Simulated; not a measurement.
Reactions of `O[SiH2]O[SiH](O)O`.

Gas-phase electronic energies from the program, PBE0-D4/def2-TZVP geometries. CCSD(T)/CBS adds triple-zeta CCSD(T) − MP2 to the extrapolated MP2 energy (def2 sets, frozen cores). This one scheme is used for every species. Functionals use def2-TZVPP. def2 core potentials past Kr. For Ge, Te outer-core shells are correlated without core-valence functions, which leaves a few kJ/mol of doubt a bond. Scalar relativity is left out up to krypton. Each species was taken in one conformer, which may not be the lowest.

```json
{"reaction": "`O[SiH2]O[SiH](O)O` + `[NH2][GeH3]` → `O[SiH](O)[NH][GeH3]` + `O[SiH2]O`", "CCSD(T)/CBS(def2) (eV)": "?"}
{"reaction": "`O[SiH2]O[SiH](O)O` + H₂Te → `O[SiH2][TeH]` + `O[SiH](O)O`", "CCSD(T)/CBS(def2) (eV)": "0.70"}
{"reaction": "`O[SiH2]O[SiH](O)O` + `C[SiH](O)O` → `C[SiH](O)O[SiH2]O` + `O[SiH](O)O`", "CCSD(T)/CBS(def2) (eV)": "0.01"}
{"reaction": "`O[SiH2]O[SiH](O)O` + `F[CH2][GeH3]` → `O[SiH](O)O[SiH2]F` + `O[CH2][GeH3]`", "CCSD(T)/CBS(def2) (eV)": "-0.43"}
{"reaction": "`O[SiH2]O[SiH](O)O` + `O=[CH][GeH3]` → `O=C[SiH](O)O` + `O[SiH2][O][GeH3]`", "CCSD(T)/CBS(def2) (eV)": "?"}
{"reaction": "`O[SiH2]O[SiH](O)O` + `O[SiH](O)F` → `O[SiH](O)O[SiH](O)F` + `O[SiH2]O`", "CCSD(T)/CBS(def2) (eV)": "0.01"}
{"reaction": "`O[SiH2]O[SiH](O)O` + `O[SiH](O)S[SiH](O)Cl` → `O[SiH2]S[SiH](O)O` + `O[SiH](O)O[SiH](O)Cl`", "CCSD(T)/CBS(def2) (eV)": "-0.11"}
{"reaction": "`O[SiH2]O[SiH](O)O` + `[CH3][Ge@H]1[O][C@@H]1F` → `C[SiH](O)O[SiH](O)O` + `F[CH]1[O][GeH2]1`", "CCSD(T)/CBS(def2) (eV)": "-0.14"}
{"reaction": "`O[SiH2]O[SiH](O)O` + `OCF` → `O[SiH2]OCF` + `O[SiH](O)O`", "CCSD(T)/CBS(def2) (eV)": "?"}
{"reaction": "`O[SiH2]O[SiH](O)O` + `O[CH]1[SiH2][GeH2]1` → `O[SiH2]O[Si](O)(O)O` + `[CH2]1[SiH2][GeH2]1`", "CCSD(T)/CBS(def2) (eV)": "-2.53"}
```

Task: Fill in the missing values. (An estimate is asked.)

Result: The calculation gave: `O[SiH2]O[SiH](O)O` + `[NH2][GeH3]` → `O[SiH](O)[NH][GeH3]` + `O[SiH2]O`: +0.56 eV; `O[SiH2]O[SiH](O)O` + `O=[CH][GeH3]` → `O=C[SiH](O)O` + `O[SiH2][O][GeH3]`: +0.95 eV; `O[SiH2]O[SiH](O)O` + `OCF` → `O[SiH2]OCF` + `O[SiH](O)O`: +0.29 eV.

Largest T1 diagnostic: 0.015, for `F[CH]1[O][GeH2]1`.

Wall-clock times of runs on species here (3 to 15 atoms): PBE0-D4/def2-TZVPP single point (28 runs), 0.25 to 16 s each on 2 to 4 threads, plus one NVIDIA H100 GPU for 9 of the runs; CCSD(T)/def2-TZVPP single point (28 runs), 0.75 s to 16 min each on 2 to 4 threads, plus one NVIDIA H100 GPU for 10 of the runs; PBE0-D4/def2-TZVP relaxation (28 runs), 1.4 s to 4.3 min each on 2 to 4 threads, plus one NVIDIA H100 GPU for 9 of the runs; PBE0-D4/def2-TZVP vibrational analysis (17 runs), 1.5 s to 2.1 min each on 2 to 4 threads. They ran on various AMD EPYC, Arm Neoverse and Intel Xeon processors (where recorded). Some hosts and some GPUs were shared, and the program was a development build.
